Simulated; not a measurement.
Species: the plutonium ion Pu11+. Configuration: [Xe] 4f14 5d9 6s2 6p4 (not the ground configuration). Calculated with a radial shooting solver on a logarithmic mesh with Libxc functionals: scalar-relativistic Kohn-Sham, BLYP, spin-polarised, spherical densities, finite nucleus; open shells are filled with parallel spins first (spin-orbit coupling, left out, can overturn this in heavy ions); Fermi nuclear charge, rms radius 5.8948 fm.

Unscreened Slater integrals over Kohn-Sham orbitals (hartree). They are taken over the spin-up orbitals.

\begin{tabular}{lr}
integral & value \\ \hline
F0(6p,6p) & 0.63576 \\
F2(6p,6p) & 0.35070 \\
F0(6p,6s) & 0.67241 \\
G1(6p,6s) & 0.43261 \\
F0(6p,5d) & 0.75452 \\
F2(6p,5d) & 0.28473 \\
G1(6p,5d) & 0.084043 \\
G3(6p,5d) & 0.083966 \\
F0(6s,6s) & 0.72087 \\
F0(6s,5d) & 0.83326 \\
G2(6s,5d) & 0.14648 \\
F0(5d,5d) & 1.1124 \\
F2(5d,5d) & 0.59241 \\
F4(5d,5d) & 0.40615 \\
\end{tabular}

Derived for the open shells (J is the average intra-shell exchange parameter used in DFT+U). 5d: Racah B = F2/49 - 5 F4/441 = 0.007485 hartree, C = 35 F4/441 = 0.03223 hartree, C/B = 4.31, F4/F2 = 0.686, J = (F2 + F4)/14 = 0.07133 hartree. 6p: J = F2/5 = 0.07014 hartree.

The calculation behind this needed 0.33 s on one thread (processor not recorded).
